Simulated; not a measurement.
Species: neutral roentgenium. Configuration: [Rn] 5f14 6d9.75 7s1 7d0.25 (fractional occupations, a model configuration). Calculated with a radial shooting solver on a logarithmic mesh with Libxc functionals: Dirac Kohn-Sham, PBE, spin-unpolarised, spherical densities, point nucleus; open shells are shared between the two j in proportion to 2j + 1.

Spin-orbit splittings of the eigenvalues, e(l+1/2) - e(l-1/2), with zeta = 2 splitting/(2l+1) and mean radii in bohr:

shell  occ.  splitting (eV)  zeta (eV)  <r> j=l-1/2  <r> j=l+1/2
2p        6           10360       6904      0.03180      0.04509
3p        6            2500       1667       0.1002       0.1239
3d       10           429.2      171.7       0.1056       0.1121
4p        6           709.3      472.8       0.2282       0.2716
4d       10           114.9      45.95       0.2631       0.2746
4f       14           33.64      9.613       0.2540       0.2594
5p        6           201.1      134.1       0.4696       0.5553
5d       10           28.42      11.37       0.5890       0.6148
5f       14           5.816      1.662       0.7236       0.7414
6p        6           40.23      26.82        1.022        1.266
6d     9.75           2.773      1.109        1.744        1.912
7d     0.25       0.0003935  0.0001574        23.38        23.42

Empty levels of this run are not shown, since the potential may be unsettled where no density lies.

Run time: the calculation behind this took 0.69 s of wall time on one thread of Arm Neoverse V2. The host was shared with other jobs.
